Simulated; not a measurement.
Tl II, configuration [Hg]. All-electron calculation, non-relativistic Kohn-Sham, PBE, spin-polarised, spherical densities, point nucleus; relativity is left out, which matters for an element this heavy. Program: a radial shooting solver on a logarithmic mesh with Libxc functionals.

Radial electron density D(r) = 4 pi r^2 rho(r):

| r (bohr) | D(r) (e/bohr) |
|---|---|
| 0.0009755 | 3.898 |
| 0.001322 | 6.768 |
| 0.001792 | 11.52 |
| 0.002428 | 19.09 |
| 0.003265 | 30.14 |
| 0.004425 | 45.92 |
| 0.005997 | 65.54 |
| 0.008127 | 85.80 |
| 0.01101 | 100.7 |
| 0.01493 | 104.2 |
| 0.02023 | 98.16 |
| 0.02742 | 97.46 |
| 0.03716 | 117.0 |
| 0.05036 | 143.1 |
| 0.06825 | 141.0 |
| 0.09176 | 122.3 |
| 0.1244 | 131.4 |
| 0.1685 | 131.6 |
| 0.2284 | 89.69 |
| 0.3096 | 86.65 |
| 0.4195 | 88.87 |
| 0.5686 | 46.92 |
| 0.7706 | 25.03 |
| 1.044 | 20.87 |
| 1.415 | 11.50 |
| 1.903 | 4.542 |
| 2.579 | 1.686 |
| 3.495 | 0.5384 |
| 4.737 | 0.09916 |
| 6.42 | 0.007233 |
| 8.701 | 0.0001429 |

D(r) has 4 maxima, at r = 0.0139, 0.0577, 0.147, 0.369 bohr, and minima at 0.0241, 0.0978, 0.266 bohr, inside which lie 1.92, 11.41, 30.46 electrons.

Cost: the run behind this took 0.43 s of wall time on one thread (processor not recorded).
